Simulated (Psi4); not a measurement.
CH, charge +1, singlet, at a GFN2-xTB geometry (a state made from the parent by changing its charge); Psi4 with M06-2X/def2-TZVPD.

Here is a job for Psi4.
```
memory 2 GB

molecule mol {
1 1
C    -0.000000   -0.000000   -0.171462
H     0.000000    0.000000    1.028772
}

set {
  basis def2-tzvpd
  reference rks
  puream false
}

energy('m06-2x')
print_variables()
```

The log (banner, timings and long lists left out):

```
   => Loading Basis Set <=

    Name: DEF2-TZVPD
    Role: ORBITAL
    Keyword: BASIS

         ---------------------------------------------------------
                                   SCF
               by Justin Turney, Rob Parrish, Andy Simmonett
                          and Daniel G. A. Smith
                              RKS Reference
         ---------------------------------------------------------

  ==> Geometry <==

    Molecular point group: c2v
    Full point group: C_inf_v

    Geometry (in Angstrom), charge = 1, multiplicity = 1:

       Center              X                  Y                   Z               Mass
    ------------   -----------------  -----------------  -----------------  -----------------
         C            0.000000000000     0.000000000000    -0.092992169462    12.000000000000
         H            0.000000000000     0.000000000000     1.107241830538     1.007825032230

  Running in c2v symmetry.

  Rotational constants: A = ************  B =     12.58644  C =     12.58644 [cm^-1]
  Rotational constants: A = ************  B = 377332.00942  C = 377332.00942 [MHz]
  Nuclear repulsion =    2.645370206159799

  Charge       = 1
  Multiplicity = 1
  Electrons    = 6
  Nalpha       = 3
  Nbeta        = 3

  ==> Algorithm <==

  SCF Algorithm Type is DF.
  DIIS enabled.
  MOM disabled.
  Fractional occupation disabled.
  Guess Type is SAD.
  Energy threshold   = 1.00e-06
  Density threshold  = 1.00e-06
  Integral threshold = 1.00e-12

  ==> Primary Basis <==

  Basis Set: DEF2-TZVPD
    Blend: DEF2-TZVPD
    Number of shells: 18
    Number of basis functions: 52
    Number of Cartesian functions: 52
    Spherical Harmonics?: false
    Max angular momentum: 3

  ==> DFT Potential <==

   => LibXC <=

    Version 7.1.2
    S. Lehtola, C. Steigemann, M. J. T. Oliveira, and M. A. L. Marques,  SoftwareX 7, 1–5 (2018) (10.1016/j.softx.2017.11.002)

   => Composite Functional: M06-2X <=

    Hybrid M06-2X Meta-GGA XC Functional  (10.1007/s00214-007-0310-x)
    Y. Zhao and D. G. Truhlar,  Theor. Chem. Acc., 120, 215, 2008

    Deriv               =              1
    GGA                 =           TRUE
    Meta                =           TRUE

    Exchange Hybrid     =           TRUE
    MP2 Hybrid          =          FALSE

   => Exchange Functionals <=

    1.0000   XC_HYB_MGGA_X_M06_2X

   => Exact (HF) Exchange <=

    0.5400               HF

   => Correlation Functionals <=

    1.0000   XC_MGGA_C_M06_2X

   => LibXC Density Thresholds  <==

    XC_MGGA_C_M06_2X:  1.00E-12
    XC_HYB_MGGA_X_M06_2X:  1.00E-15

   => Molecular Quadrature <=

    Radial Scheme          =       TREUTLER
    Pruning Scheme         =           NONE
    Nuclear Scheme         =       TREUTLER

    Blocking Scheme        =         OCTREE
    BS radius alpha        =              1
    Pruning alpha          =              1
    Radial Points          =             75
    Spherical Points       =            302
    Total Points           =          44609
    Total Blocks           =            408
    Max Points             =            256
    Max Functions          =             52
    Weights Tolerance      =       1.00E-15

   => Loading Basis Set <=

    Name: (DEF2-TZVPD AUX)
    Role: JKFIT
    Keyword: DF_BASIS_SCF

  ==> Integral Setup <==

  SCF_SUBTYPE=INCORE selected. In-core MEM_DF algorithm will be used.
  Using in-core AOs.

  ==> MemDFJK: Density-Fitted J/K Matrices <==

    J tasked:                   Yes
    K tasked:                   Yes
    wK tasked:                   No
    Algorithm:                 Core
    Schwarz Cutoff:           1E-12
    Mask sparsity (%):       0.0000
    Fitting Condition:        1E-10

   => Auxiliary Basis Set <=

  Basis Set: (DEF2-TZVPD AUX)
    Blend: DEF2-UNIVERSAL-JKFIT
    Number of shells: 31
    Number of basis functions: 109
    Number of Cartesian functions: 109
    Spherical Harmonics?: false
    Max angular momentum: 4

  Minimum eigenvalue in the overlap matrix is 1.7746249930E-04.
  Reciprocal condition number of the overlap matrix is 2.3497689938E-05.
    Using symmetric orthogonalization.

  ==> Pre-Iterations <==

  SCF Guess: Superposition of Atomic Densities via on-the-fly atomic UHF (no occupation information).

   -------------------------
    Irrep   Nso     Nmo
   -------------------------
     A1        26      26
     A2         4       4
     B1        11      11
     B2        11      11
   -------------------------
    Total      52      52
   -------------------------

  ==> Iterations <==

                           Total Energy        Delta E     RMS |[F,P]|

   @DF-RKS iter SAD:   -37.88575872383082   -3.78858e+01   0.00000e+00
   @DF-RKS iter   1:   -38.05049627067265   -1.64738e-01   6.35412e-03 ADIIS/DIIS
   @DF-RKS iter   2:   -38.07664590979500   -2.61496e-02   2.09949e-03 ADIIS/DIIS
   @DF-RKS iter   3:   -38.07860633933643   -1.96043e-03   2.03304e-04 ADIIS/DIIS
   @DF-RKS iter   4:   -38.07862467689563   -1.83376e-05   2.94294e-05 DIIS
   @DF-RKS iter   5:   -38.07862505818556   -3.81290e-07   5.43860e-06 DIIS
   @DF-RKS iter   6:   -38.07862507683354   -1.86480e-08   1.08400e-06 DIIS
   @DF-RKS iter   7:   -38.07862507768775   -8.54214e-10   8.13787e-08 DIIS
  Energy and wave function converged.

  ==> Post-Iterations <==

   Electrons on quadrature grid:
      Ntotal   =    6.0000000471 ; deviation = 4.705e-08

    Orbital Energies [Eh]
    ---------------------

    Doubly Occupied:

[...]
    Virtual:

[...]
      26A1    34.155940

    Final Occupation by Irrep:
             A1    A2    B1    B2
    DOCC [     3,    0,    0,    0 ]
    NA   [     3,    0,    0,    0 ]
    NB   [     3,    0,    0,    0 ]

  @DF-RKS Final Energy:   -38.07862507768775

   => Energetics <=

    Nuclear Repulsion Energy =              2.6453702061597988
    One-Electron Energy =                 -53.2836238215764766
    Two-Electron Energy =                  15.0726886301050289
    DFT Exchange-Correlation Energy =      -2.5130600923760986
    Empirical Dispersion Energy =           0.0000000000000000
    VV10 Nonlocal Energy =                  0.0000000000000000
    Total Energy =                        -38.0786250776877537

Computation Completed

Properties will be evaluated at   0.000000,   0.000000,   0.000000 [a0]

Properties computed using the SCF density matrix

 Multipole Moments:

 ------------------------------------------------------------------------------------
     Multipole            Electronic (a.u.)      Nuclear  (a.u.)        Total (a.u.)
 ------------------------------------------------------------------------------------

 L = 1.  Multiply by 2.5417464519 to convert [e a0] to [Debye]
 Dipole X            :          0.0000000            0.0000000            0.0000000
 Dipole Y            :          0.0000000            0.0000000            0.0000000
 Dipole Z            :         -0.3217035            1.0380054            0.7163020
 Magnitude           :                                                    0.7163020

 ------------------------------------------------------------------------------------

  Variable Map:
  ----------------------------------------------------------------------------
[...]
  Array Variable Map:
  ----------------------------------------------------------------------------
[...]
[...]
```
